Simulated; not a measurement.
# Abstraction of H: BH(CH3)Cl + GaH(CH3) → B(CH3)Cl + GaH2(CH3)

Species: BH(CH3)Cl, singlet; GaH(CH3), doublet; B(CH3)Cl, doublet; GaH2(CH3), singlet. A radical takes H: the energy is the difference in strength between the B–H bond broken and the Ga–H bond made.

Shapes, held fixed at every level: PBE0-D4/def2-TZVP. Programs: an electronic-structure code. Electronic energies: no zero-point or thermal term.

(1) Estimate ΔE of this reaction.

## Answers

(1) MP2/def2-TZVPP gives ΔE = +99.5 kJ/mol; the levels span +91.2 to +102.2. The median of the levels is +100.0. No measured value is set beside it here. Open shells run unrestricted unless RO is named. Relativity is left out for Ga unless named. Correlated rows may include outer-core shells of Ga, which these sets cover unevenly. Core time is wall time times threads, on shared x86 and Arm servers, and rough.

| level | kind | ΔE (kJ/mol) | core time (sum over the molecules) |
| --- | --- | --- | --- |
| SPW92/def2-TZVPP | LDA | +100.0 | 11 s |
| PBE-D4/def2-TZVPP | GGA | +98.8 | 24 s |
| r2SCAN-D4/def2-TZVPP | meta-GGA | +91.2 | 28 s |
| B2PLYP/def2-TZVPP | double hybrid | +102.2 | 25 s |
| CCSD(T)/def2-SVP | coupled cluster or CI | +100.4 | 14 s |
| CCSD/def2-SVP | coupled cluster or CI | +100.4 | – |
| MP2/def2-TZVPP | perturbation theory | +99.5 | – |

Timing: 27 timed runs behind this (inputs of 6 to 7 atoms) took 0.75 s to 4.6 min of wall time each (median 3.2 s), on 2 threads (processor not recorded). For example: CCSD(T)/def2-SVP single point (4 runs, 6 to 7 atoms), 1.1 to 3 s each; MP2/def2-TZVPP single point (6 atoms), 4.6 min. Each time covers all that its run computed. The program was a development build.
